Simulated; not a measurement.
Values are calculated unless marked as measured or tabulated.
Numerical settings for the fermium ion Fm47+, [Kr] 4d10 4f7. Level of theory: Dirac Kohn-Sham, PBE, spin-unpolarised, spherical densities, finite nucleus; open shells are shared between the two j in proportion to 2j + 1; Fermi nuclear charge, rms radius 5.89 fm (estimated from 0.836 A^(1/3) + 0.57 fm) (a radial shooting solver on a logarithmic mesh with Libxc functionals). The defaults (mesh step 0.008 in ln r, mesh end at 40 bohr or more with all orbitals vanishing there, Anderson mixing 0.5 over 9 steps, residual threshold near 1e-9 with the energy settled to 1e-9 hartree or 1e-11 of itself, here a cap of 66 iterations) give E = -33489.715 hartree and 4f7/2 at -2415.3 eV in 14 iterations. Run on one thread of a shared host, so times are rough (Arm Neoverse N1): 0.15 s of CPU time, 0.15 s wall, 14 iterations on 2189 mesh points. Changes against that run (0 stands for a change within the tolerance of the run):

| setting | iterations | converged | E (mhartree) | e(4f7/2) (meV) | CPU (s) |
|---|---|---|---|---|---|
| mesh step in ln r 0.2 | 4 | no | diverged | - | 0.01 |
| mesh step in ln r 0.02 | 14 | yes | +0.00246 | 0 | 0.08 |
| mesh step in ln r 0.012 | 14 | yes | 0 | 0 | 0.11 |
| mesh end (bohr) 400 | 14 | yes | 0 | 0 | 0.16 |
| mesh end (bohr) 20 | 14 | yes | 0 | 0 | 0.15 |
| residual threshold 1e-13 | 30 | yes | 0 | 0 | 0.23 |
| residual threshold 0.1 | 8 | yes | 0 | +29.1 | 0.12 |
| mixing 0.01 | 22 | yes | 0 | 0 | 0.21 |
| linear mixing, mixing 0.5 | 32 | yes | 0 | 0 | 0.27 |
| linear mixing, mixing 1 | 22 | yes | 0 | 0 | 0.21 |
| mixing history 20 | 20 | yes | 0 | 0 | 0.19 |
| iteration cap 8 | 8 | no | 0 | +0.517 | 0.08 |

No run marked as converged misses the energy by more than 1 mhartree. A mesh that ends early acts as a hard wall.
